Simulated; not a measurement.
Neutral copernicium, configuration [Rn] 5f14 6d10 7s2 (a chosen configuration; the ground configuration is not known). All-electron calculation, scalar-relativistic Kohn-Sham, PBE, spin-unpolarised, spherical densities, point nucleus; hard spherical wall at 3.5 bohr. Program: a radial shooting solver on a logarithmic mesh with Libxc functionals.

Local quantities along the radius. ELF = 1/(1 + alpha^2) is the electron localisation function; alpha = (tau - tau_W)/tau_unif compares the Pauli kinetic energy density with that of the uniform gas; -r V(r) is the screened charge that the Kohn-Sham potential presents (atomic units). tau is taken from the large components.

| r (bohr) | ELF | alpha | -r V(r) |
|---|---|---|---|
| 0.0009162 | 1.000 | 0.01574 | 111.2 |
| 0.001212 | 1.000 | 0.02051 | 110.9 |
| 0.001617 | 0.999 | 0.02805 | 110.5 |
| 0.002157 | 0.998 | 0.04049 | 110.0 |
| 0.002853 | 0.996 | 0.06183 | 109.4 |
| 0.003806 | 0.989 | 0.1040 | 108.6 |
| 0.005036 | 0.965 | 0.1895 | 107.5 |
| 0.006716 | 0.870 | 0.3858 | 106.2 |
| 0.008886 | 0.618 | 0.7857 | 104.5 |
| 0.01185 | 0.363 | 1.325 | 102.4 |
| 0.01568 | 0.367 | 1.314 | 99.81 |
| 0.02092 | 0.595 | 0.8246 | 96.59 |
| 0.0279 | 0.752 | 0.5738 | 92.65 |
| 0.03691 | 0.679 | 0.6875 | 88.03 |
| 0.04923 | 0.396 | 1.236 | 82.42 |
| 0.06514 | 0.420 | 1.176 | 76.14 |
| 0.08688 | 0.678 | 0.6897 | 68.89 |
| 0.115 | 0.580 | 0.8513 | 61.09 |
| 0.1533 | 0.341 | 1.389 | 52.51 |
| 0.2029 | 0.632 | 0.7628 | 44.09 |
| 0.2706 | 0.637 | 0.7554 | 35.62 |
| 0.3609 | 0.293 | 1.553 | 27.68 |
| 0.4775 | 0.587 | 0.8383 | 20.75 |
| 0.6368 | 0.592 | 0.8299 | 14.39 |
| 0.8426 | 0.436 | 1.136 | 9.473 |
| 1.124 | 0.508 | 0.9838 | 5.764 |
| 1.487 | 0.566 | 0.8750 | 3.254 |
| 1.983 | 0.583 | 0.8466 | 1.724 |
| 2.624 | 0.442 | 1.123 | 0.8939 |

On this mesh the ELF has minima near r = 0.014, 0.056, 0.15, 0.36, 0.84 bohr, which separate the shells, and maxima near 0.028 (0.75), 0.10 (0.68), 0.23 (0.70), 0.55 (0.65), 2.0 (0.58).

Self-consistent cycle (total energy in hartree, residual of the potential): 1: -47069.15096, 2e+01; 2: -47073.37797, 1e+01; 3: -47070.34321, 2e+00; 4: -47069.23940, 2e-01; 5: -47069.25696, 1e-02; 6: -47069.26360, 1e-03; 7: -47069.26365, 2e-04; 8: -47069.26371, 7e-05; 9: -47069.26370, 6e-06; 10: -47069.26370, 6e-07; 11: -47069.26370, 1e-07; 12: -47069.26370, 6e-08; 13: -47069.26370, 8e-09.

Timing: the run behind this took 0.27 s on one thread (processor not recorded).
